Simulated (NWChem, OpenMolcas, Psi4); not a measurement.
## How basis sets differ on CH6AlNO (SMILES [CH3][Al]([NH2])[OH])

CH6AlNO has 10 atoms, charge 0, and is taken as a singlet. SMILES: `[CH3][Al]([NH2])[OH]`. The shape is that of a PBE0-D4/def2-TZVP optimisation. This is one conformer, not always the lowest.

```csv
atom,x (Å),y (Å),z (Å)
C,-1.2563,1.0594,-0.0799
Al,0.3601,-0.0118,-0.1539
N,0.4975,-1.5534,0.7068
O,1.6658,0.5715,-1.0744
H,-1.6278,1.2769,-1.0853
H,-1.0647,2.0236,0.3999
H,-2.0580,0.5656,0.4747
H,-0.2398,-1.9508,1.2658
H,1.3013,-2.1590,0.7195
H,2.5049,0.1267,-1.1701
```

Quantity: the dipole moment, in D. The values are calculated.

| level | kind | program | value (D) | CPU time |
| --- | --- | --- | --- | --- |
| HF/STO-3G | Hartree–Fock | OpenMolcas | 1.50 | – |
| HF/3-21G | Hartree–Fock | Psi4 | 2.47 | 1.7 s |
| HF/6-31G* (spherical functions) | Hartree–Fock | OpenMolcas | 2.17 | – |
| HF/def2-SVP | Hartree–Fock | NWChem | 2.16 | – |

The values span 1.50 to 2.47 D. Magnitudes only. Sets without polarisation functions give poor dipoles. Times are those of the runs behind each value, whatever else they computed, on shared processors of several kinds: orders of magnitude only.

Hardware used for the timed runs behind this: one thread of Intel Xeon 6975P-C (Granite Rapids) or Intel Xeon Platinum 8259CL (Skylake/Cascade Lake). The hosts were shared with other jobs.
